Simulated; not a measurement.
Tc41+, configuration [He]. Method: scalar-relativistic Kohn-Sham, exchange-only r2SCAN, spin-polarised, spherical densities, finite nucleus; meta-GGA in the generalised Kohn-Sham scheme; Fermi nuclear charge, rms radius 4.4112 fm; computed with a radial shooting solver on a logarithmic mesh with Libxc functionals.

Radial electron density D(r) = 4 pi r^2 rho(r):

r (bohr),D(r) (e/bohr)
0.001417,1.507
0.001717,2.115
0.002064,2.912
0.002501,4.039
0.00303,5.558
0.003672,7.574
0.004413,10.08
0.005348,13.39
0.006479,17.50
0.007851,22.40
0.009513,27.97
0.01143,33.64
0.01385,39.37
0.01679,44.10
0.02034,46.86
0.02445,46.78
0.02963,43.30
0.0359,36.53
0.04349,27.53
0.0527,18.11
0.06335,10.39
0.07676,4.790
0.093,1.737
0.1127,0.4710
0.1355,0.09701
0.1641,0.01232
0.1989,0.0009377

D(r) has 1 maximum, at r = 0.0222 bohr.

Cost: the run behind this needed 0.03 s of wall time on one thread (processor not recorded).
